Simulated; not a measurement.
Relaxation of SeCl2 (intended: SMILES Cl[Se]Cl; all coordinates scaled by 0.88). Method: PBE/def2-TZVP, restricted.

Input:
```yaml
crystal:
  periodic: [false, false, false]
  atoms:
    - { symbol: Se, position_ang: [0.0428, -0.0384, 0.8024] }
    - { symbol: Cl, position_ang: [0.9175, 1.1114, -0.3988] }
    - { symbol: Cl, position_ang: [-0.9603, -1.0731, -0.4036] }
basis:
  gaussian: { orbitals: def2-TZVP }
hamiltonian:
  xc: pbe
magnetization:
  spin_polarized: false
relax:
  f_tol: 0.004
  max_steps: 150
  escape_saddle: false
```

Output:

```
[...]
integrals: 0.05 GiB planned
899 factors; their error is unknown
mean field: 0.33 GiB planned
mean field evaluation 1: about -90373.4362 eV, gradient 1.7e1 eV
mean field evaluation 2: about -90373.4338 eV, gradient 1.7e1 eV
mean field evaluation 4: about -90373.8792 eV, gradient 8.8e-1 eV
mean field evaluation 8: about -90373.8479 eV, gradient 2.4e-2 eV
mean field evaluation 16: about -90373.8479 eV, gradient 5.4e-5 eV
mean field -90373.84788475 eV, -3321.1776521704 hartree, gradient 5.4e-5 eV, S^2 0.000000; 0 other end points of the search recorded, 0 dependent functions left out
the calculation of the forces begins
reference -90373.84791312 eV, -3321.1776532130 hartree; 34, 34 occupied and 88, 88 virtual orbitals, 899 factors
relax step   1: F+E_penalty+E_count = -90373.84788475 eV  Δ(F+E_penalty+E_count) = +0.000e0 eV  max|allowed force component| = 1.163e1 eV/Å  Δτ_max = 0.0000 Å  (26 SCF iters, accepted)
these checks for a lower state are left out or cut short: starts, cluster_reference, orbital_swaps, neighbouring_geometries, increment
integrals: 0.05 GiB planned
899 factors; their error is unknown
mean field: 0.33 GiB planned
mean field -90376.08972966 eV, -3321.2600384511 hartree, gradient 1.6e-5 eV, S^2 0.000000; 0 other end points of the search recorded, 0 dependent functions left out
the calculation of the forces begins
reference -90376.08975904 eV, -3321.2600395307 hartree; 34, 34 occupied and 88, 88 virtual orbitals, 899 factors
relax step   2: F+E_penalty+E_count = -90376.08972966 eV  Δ(F+E_penalty+E_count) = -2.242e0 eV  max|allowed force component| = 4.764e-1 eV/Å  Δτ_max = 0.1947 Å  (35 SCF iters, accepted)
these checks for a lower state are left out or cut short: starts, cluster_reference, orbital_swaps, neighbouring_geometries, increment
integrals: 0.05 GiB planned
899 factors; their error is unknown
mean field: 0.32 GiB planned
mean field evaluation 32: about -90376.1196 eV, gradient 8.1e-6 eV
mean field -90376.11955256 eV, -3321.2611344224 hartree, gradient 8.1e-6 eV, S^2 0.000000; 0 other end points of the search recorded, 0 dependent functions left out
the calculation of the forces begins
reference -90376.11958260 eV, -3321.2611355266 hartree; 34, 34 occupied and 88, 88 virtual orbitals, 899 factors
relax step   3: F+E_penalty+E_count = -90376.11955256 eV  Δ(F+E_penalty+E_count) = -2.982e-2 eV  max|allowed force component| = 3.012e-1 eV/Å  Δτ_max = 0.0883 Å  (30 SCF iters, accepted)
these checks for a lower state are left out or cut short: starts, cluster_reference, orbital_swaps, neighbouring_geometries, increment
integrals: 0.05 GiB planned
899 factors; their error is unknown
mean field: 0.32 GiB planned
mean field -90376.12304072 eV, -3321.2612626101 hartree, gradient 1.7e-5 eV, S^2 0.000000; 0 other end points of the search recorded, 0 dependent functions left out
the calculation of the forces begins
reference -90376.12307066 eV, -3321.2612637105 hartree; 34, 34 occupied and 88, 88 virtual orbitals, 899 factors
relax step   4: F+E_penalty+E_count = -90376.12304072 eV  Δ(F+E_penalty+E_count) = -3.488e-3 eV  max|allowed force component| = 5.391e-2 eV/Å  Δτ_max = 0.0174 Å  (31 SCF iters, accepted)
these checks for a lower state are left out or cut short: starts, cluster_reference, orbital_swaps, neighbouring_geometries, increment
integrals: 0.05 GiB planned
899 factors; their error is unknown
mean field: 0.32 GiB planned
mean field -90376.12314070 eV, -3321.2612662841 hartree, gradient 1.9e-5 eV, S^2 0.000000; 0 other end points of the search recorded, 0 dependent functions left out
the calculation of the forces begins
reference -90376.12317063 eV, -3321.2612673842 hartree; 34, 34 occupied and 88, 88 virtual orbitals, 899 factors
relax step   5: F+E_penalty+E_count = -90376.12314070 eV  Δ(F+E_penalty+E_count) = -9.998e-5 eV  max|allowed force component| = 1.502e-3 eV/Å  Δτ_max = 0.0028 Å  (32 SCF iters, accepted)
integrals: 0.05 GiB planned
899 factors; their error is unknown
mean field: 0.32 GiB planned
mean field evaluation 64: about -90376.1231 eV, gradient 3.3e-4 eV
mean field -90376.12314070 eV, -3321.2612662841 hartree, gradient 2.8e-5 eV, S^2 0.000000; 1 other end points of the search recorded, 0 dependent functions left out
the calculation of the forces begins
reference -90376.12317063 eV, -3321.2612673842 hartree; 34, 34 occupied and 88, 88 virtual orbitals, 899 factors
Total energy: -90376.12317063 eV, -3321.2612673842 hartree
Atom 0 at     0.048106    -0.043324     0.903398 Å, force     0.000009    -0.000154     0.001502 eV/Å
Atom 1 at     1.083384     1.309932    -0.448924 Å, force     0.000989     0.001238    -0.000792 eV/Å
Atom 2 at    -1.131490    -1.266708    -0.454474 Å, force    -0.000999    -0.001084    -0.000710 eV/Å
Dipole moment:     0.010744    -0.009658     0.201666 e Å
```

Vibrations at the relaxed geometry, end of the output:

```
the calculation of the forces begins
reference -90376.12315979 eV, -3321.2612669860 hartree; 34, 34 occupied and 88, 88 virtual orbitals, 899 factors
these checks for a lower state are left out or cut short: stability, starts, cluster_reference, orbital_swaps, neighbouring_geometries, increment
integrals: 0.05 GiB planned
899 factors; their error is unknown
mean field: 0.32 GiB planned
mean field -90376.12313237 eV, -3321.2612659783 hartree, gradient 3.2e-7 eV, S^2 0.000000; 0 other end points of the search recorded, 0 dependent functions left out
the calculation of the forces begins
reference -90376.12316231 eV, -3321.2612670784 hartree; 34, 34 occupied and 88, 88 virtual orbitals, 899 factors
Total energy: -90376.12317063 eV, -3321.2612673842 hartree
Atom 0 at     0.048106    -0.043324     0.903398 Å, force     0.000010    -0.000153     0.001502 eV/Å
Atom 1 at     1.083384     1.309932    -0.448924 Å, force     0.000989     0.001238    -0.000791 eV/Å
Atom 2 at    -1.131490    -1.266708    -0.454473 Å, force    -0.000999    -0.001085    -0.000711 eV/Å
Dipole moment:     0.010744    -0.009658     0.201666 e Å
Vibrations: 149.72 385.06 408.41 cm⁻¹, zero-point energy 0.058470 eV
```

Outcome: the intended bonds are there; minimum. Bonds are judged by distance (1.2 times the sum of covalent radii, 1.32 for bridging hydrogen, 1.5 where pieces are held stiffly; atoms across a flat four-ring of two O, N, S or halogen bridges, and doubly bridged s-block atoms, are not joined).
